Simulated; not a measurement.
Someone proposes this structure and relaxes it. Cl2GeH (intended: SMILES [Cl][GeH][Cl]), positions of Ge2 and Cl3 exchanged.

```xyz
4

Cl    -0.8783    -1.7024    -0.1613
Ge    -0.8686     1.7050    -0.2093
Cl     0.1792     0.0095     0.6209
H      1.5677    -0.0121    -0.2503
```
Charge 0, spin multiplicity 2.

Question: Where does a relaxation with PBE0/def2-TZVP, unrestricted take it?

Answer: After 21 energy evaluations the energy has fallen by 123.0 kcal/mol and it ends as a complex of ClH + ClGe (closest contact Cl3···H4 2.4 Å). Against the start: No longer counted as bonds: Cl1–Cl3 (2.16 → 3.70 Å). Newly counted as bonds: Cl1–H4 (2.97 → 1.29 Å). The end point (Cs): not tested (no Hessian).

Final geometry:
```xyz
4

Cl    -0.1941    -2.1779    -0.6825
Ge    -0.6601     2.2799    -0.2349
Cl     0.6746     1.0212     0.9623
H      0.1797    -1.1232    -0.0448
```

At the end point <S²> = 0.75. Which piece holds the spin is not read from the run. Distances between the pieces and their soft modes are only loosely converged. Bonds are judged by distance (1.2 times the sum of covalent radii, 1.32 for bridging hydrogen, 1.5 where pieces are held stiffly; atoms across a flat four-ring of two O, N, S or halogen bridges, and doubly bridged s-block atoms, are not joined).
